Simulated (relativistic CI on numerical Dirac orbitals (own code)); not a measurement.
Level scheme of Mc⁵¹⁺

Method of calculation: Dirac-Coulomb-Breit CI, KLI orbitals optimised for each configuration, QED by a radiative potential, unscaled Slater integrals (own radial code, finite nucleus).

CI space (outside the closed core [Kr] 4d10): 4f14 5s2 5p2, 4f14 5s2 5p 5d, 4f14 5s 5p3, 4f14 5s2 5d2, 4f14 5p4, 4f14 5s2 5p 5f, 4f14 5s 5p2 5d, 4f14 5s2 5p 5g, 4f14 5s2 5f2, 4f14 5s 5p2 5f, 4f14 5p2 5d2, 4f12 5s2 5p4, 4f14 5s2 5d 5f, 4f14 5s 5p2 5g, 4f14 5s2 5p 6s, 4f14 5s2 5g2. Levels of other configurations are missing.

| No. | Configuration | Term | J | E (Ry) | % | Next component (%) | Landé g | Lifetime (s) |
| --- | --- | --- | --- | --- | --- | --- | --- | --- |
| 41 | 4f14 5s2 5p 6s | 3P° | 1 | 68.0194 | 67 | 33 1P° | 1.327 | 7.14e-14 |
| 42 | 4f14 5s 5p2 5d | 5D | 0 | 68.6037 | 81 | 15 3P |  | 2.06e-12 |
| 43 | 4f14 5s 5p2 5d | 5D | 1 | 68.6500 | 50 | 23 5F | 1.119 | 3.61e-12 |
| 44 | 4f14 5s 5p2 5d | 5F | 2 | 68.6591 | 44 | 23 3F | 1.069 | 7.41e-13 |
| 45 | 4f14 5s 5p2 5d | 5F | 3 | 68.8960 | 42 | 35 3F | 1.121 | 2.10e-12 |
| 46 | 4f14 5s 5p2 5d | 3G | 4 | 69.5119 | 33 | 27 3F | 1.152 | 8.65e-12 |
| 47 | 4f14 5s 5p2 5d | 3F | 2 | 69.9761 | 62 | 14 3P | 0.952 | 1.56e-13 |
| 48 | 4f14 5s 5p2 5d | 3D | 3 | 70.0956 | 28 | 23 1F | 1.171 | 1.06e-13 |
| 49 | 4f14 5s 5p2 5d | 3P | 1 | 70.1804 | 20 | 19 3D | 1.280 | 1.05e-13 |
| 50 | 4f14 5s 5p2 5d | 3D | 2 | 70.2473 | 32 | 21 3P | 1.342 | 9.03e-14 |
| 51 | 4f14 5s 5p2 5d | 3D | 1 | 70.3713 | 38 | 20 5P | 1.190 | 1.12e-13 |
| 52 | 4f14 5s 5p2 5d | 3G | 3 | 70.3748 | 32 | 25 3F | 1.048 | 1.12e-13 |
| 53 | 4f14 5s 5p2 5d | 3D | 1 | 71.1438 | 40 | 24 3P | 0.989 | 5.67e-14 |
| 54 | 4f14 5s 5p2 5d | 3F | 2 | 71.3286 | 31 | 25 1D | 0.998 | 5.38e-14 |
| 55 | 4f14 5s 5p2 5d | 3P | 0 | 71.3878 | 74 | 18 1S |  | 5.78e-14 |
| 56 | 4f14 5s 5p2 5d | 5D | 4 | 72.3640 | 46 | 34 5F | 1.384 | 1.58e-11 |
| 57 | 4f14 5s 5p2 5d | 3G | 5 | 73.1212 | 63 | 36 5F | 1.266 | 2.52e-11 |
| 58 | 4f14 5s 5p2 5d | 3P | 2 | 73.1380 | 34 | 17 5P | 1.369 | 5.38e-13 |
| 59 | 4f14 5s 5p2 5d | 3F | 3 | 73.5685 | 43 | 21 5P | 1.272 | 5.69e-13 |
| 60 | 4f14 5s 5p2 5d | 3D | 3 | 73.8707 | 59 | 14 1F | 1.287 | 3.79e-13 |
| 61 | 4f14 5s 5p2 5d | 3P | 1 | 73.9077 | 35 | 32 3D | 1.146 | 6.14e-13 |
| 62 | 4f14 5s 5p2 5d | 1G | 4 | 73.9779 | 43 | 35 3F | 1.141 | 4.48e-13 |
| 63 | 4f14 5s 5p2 5d | 1D | 2 | 74.0561 | 33 | 21 3P | 1.112 | 4.18e-13 |
| 64 | 4f14 5s 5p2 5d | 3D | 3 | 74.2648 | 45 | 27 3F | 1.265 | 1.40e-13 |
| 65 | 4f14 5s2 5p 5g | 3H° | 4 | 74.3702 | 72 | 18 1G° | 0.856 | 1.12e-12 |
| 66 | 4f14 5s 5p2 5d | 3F | 4 | 74.4930 | 64 | 23 3G | 1.203 | 2.01e-13 |
| 67 | 4f14 5s 5p2 5d | 3D | 1 | 74.5261 | 40 | 30 1P | 0.920 | 2.69e-13 |
| 68 | 4f14 5s2 5p 5g | 3G° | 3 | 74.6679 | 43 | 32 1F° | 0.911 | 9.89e-13 |
| 69 | 4f14 5s2 5p 5g | 3F° | 4 | 74.7706 | 56 | 26 3G° | 1.153 | 1.09e-12 |
| 70 | 4f14 5s2 5p 5g | 3H° | 5 | 74.7763 | 40 | 32 1H° | 1.064 | 1.33e-12 |
| 71 | 4f14 5s 5p2 5d | 3P | 0 | 74.9973 | 53 | 41 1S |  | 4.07e-13 |
| 72 | 4f14 5s 5p2 5d | 3S | 1 | 75.0159 | 30 | 27 3P | 1.353 | 2.40e-13 |
| 73 | 4f14 5s 5p2 5d | 3D | 2 | 75.1007 | 44 | 25 1D | 1.166 | 1.53e-13 |
| 74 | 4f14 5s 5p2 5d | 1F | 3 | 75.1394 | 47 | 30 3F | 1.070 | 1.45e-13 |
| 75 | 4f14 5s 5p2 5d | 3P | 2 | 75.2832 | 41 | 19 3F | 1.156 | 1.15e-13 |
| 76 | 4f14 5s2 5d2 | 3F | 2 | 75.3392 | 60 | 24 1D | 0.815 | 4.90e-14 |
| 77 | 4f14 5s2 5d2 | 3P | 0 | 75.9308 | 62 | 33 1S |  | 4.73e-14 |
| 78 | 4f14 5s2 5d2 | 3F | 3 | 79.0370 | 94 | 1 4f14 5s2 5p 5f 3F | 1.079 | 8.73e-14 |
| 79 | 4f14 5s2 5d2 | 1G | 4 | 79.2232 | 69 | 19 3F | 1.048 | 9.67e-14 |
| 80 | 4f14 5s2 5d2 | 3P | 2 | 79.3243 | 46 | 26 1D | 1.158 | 8.41e-14 |
| 81 | 4f14 5s2 5d2 | 3P | 1 | 79.4812 | 96 | 2 4f14 5s 5p2 5d 3P | 1.496 | 8.30e-14 |
| 82 | 4f14 5s 5p3 | 3P° | 2 | 80.5993 | 50 | 20 5S° | 1.473 | 1.83e-13 |
| 83 | 4f14 5s2 5p 5f | 3F | 3 | 81.5870 | 42 | 30 1F | 0.979 | 4.30e-13 |
| 84 | 4f14 5s 5p3 | 1P° | 1 | 81.6374 | 35 | 25 3D° | 1.179 | 7.93e-14 |
| 85 | 4f14 5s2 5p 5f | 3F | 2 | 81.8042 | 47 | 41 3D | 0.922 | 5.21e-13 |
| 86 | 4f14 5s2 5p 5f | 3D | 1 | 81.9277 | 99 |  | 0.497 | 5.73e-13 |
| 87 | 4f14 5s2 5p 5f | 3G | 4 | 82.0865 | 51 | 30 3F | 1.099 | 3.34e-13 |
| 88 | 4f14 5s2 5d2 | 3F | 4 | 82.2685 | 49 | 25 4f14 5s2 5p 5f 1G | 1.170 | 8.56e-13 |
| 89 | 4f14 5s2 5p 5f | 3G | 5 | 82.7270 | 99 | 1 4f14 5s 5p2 5d 5F | 1.196 | 6.81e-13 |
| 90 | 4f14 5s2 5p 5f | 3D | 3 | 82.8279 | 43 | 35 1F | 1.156 | 7.56e-13 |
| 91 | 4f14 5s2 5d2 | 3P | 2 | 82.9519 | 28 | 23 4f14 5s2 5p 5f 1D | 1.165 | 5.50e-13 |
| 92 | 4f14 5s 5p2 5g | 3G | 3 | 83.2488 | 45 | 30 5H | 0.738 | 8.15e-13 |
| 93 | 4f14 5s 5p2 5g | 3G | 4 | 83.3072 | 31 | 16 5H | 1.044 | 9.15e-13 |
| 94 | 4f14 5s 5p2 5g | 3G | 5 | 83.5354 | 40 | 19 5F | 1.202 | 1.10e-12 |
| 95 | 4f14 5s 5p2 5g | 1G | 4 | 83.7623 | 28 | 26 3H | 1.002 | 9.50e-13 |
| 96 | 4f14 5s2 5p 5f | 1D | 2 | 83.8747 | 35 | 25 4f14 5s2 5d2 1D | 1.074 | 4.14e-13 |
| 97 | 4f14 5s2 5d2 | 1S | 0 | 83.9492 | 64 | 34 3P |  | 3.61e-13 |
| 98 | 4f14 5s2 5d2 | 3F | 4 | 84.0343 | 29 | 25 4f14 5s2 5p 5f 1G | 1.132 | 2.65e-13 |
| 99 | 4f14 5s 5p2 5f | 5G° | 3 | 89.1873 | 46 | 24 3G° | 1.006 | 4.24e-13 |
| 100 | 4f14 5s 5p2 5f | 5F° | 2 | 89.2799 | 33 | 29 5G° | 0.860 | 4.58e-13 |
| 101 | 4f14 5s 5p2 5f | 5F° | 1 | 89.3422 | 75 | 16 3D° | 0.202 | 4.60e-13 |
| 102 | 4f14 5s 5p2 5f | 5G° | 4 | 89.4415 | 50 | 25 3G° | 1.093 | 4.75e-13 |
| 103 | 4f14 5p4 | 3P | 1 | 90.0053 | 96 | 2 4f14 5s 5p2 5d 1P | 1.478 | 6.73e-14 |
| 104 | 4f14 5s 5p2 5f | 3H° | 5 | 90.0188 | 37 | 35 5G° | 1.134 | 5.17e-13 |
| 105 | 4f14 5s 5p2 5f | 3F° | 4 | 90.0653 | 27 | 25 3G° | 1.202 | 4.64e-13 |
| 106 | 4f14 5p4 | 1D | 2 | 90.1025 | 63 | 30 3P | 1.153 | 7.99e-14 |
| 107 | 4f14 5s 5p2 5f | 3F° | 3 | 90.1116 | 36 | 16 5D° | 1.143 | 4.33e-13 |
| 108 | 4f14 5s 5p2 5f | 3D° | 2 | 90.2696 | 35 | 24 3F° | 1.117 | 4.46e-13 |
| 109 | 4f14 5s 5p2 5f | 5F° | 5 | 90.3437 | 52 | 25 3G° | 1.297 | 6.18e-13 |
| 110 | 4f14 5s 5p2 5f | 3P° | 1 | 90.3910 | 34 | 34 5D° | 1.167 | 4.66e-13 |

Energies count from the lowest computed level; ° marks odd parity; lifetimes are radiative, by E1, M1, E2, M2 decay to levels of this space only.

The mean weight of the leading LS term, summed over parents, in these 70 levels is 49 %, and that of the leading jj configuration (from the same eigenvectors) 93 %, so jj coupling describes them better and the LS labels are nominal.

At this charge energies of transitions that change n are usually good to better than 1 %, and those within a shell (Δn = 0) to a few per cent.

LS names give the leading component of a level, which can be under half, so a name can repeat, a term be missing and a line seem to break the LS rules.

Cost: the calculation behind this took 2 s of wall time on one thread (processor not recorded).
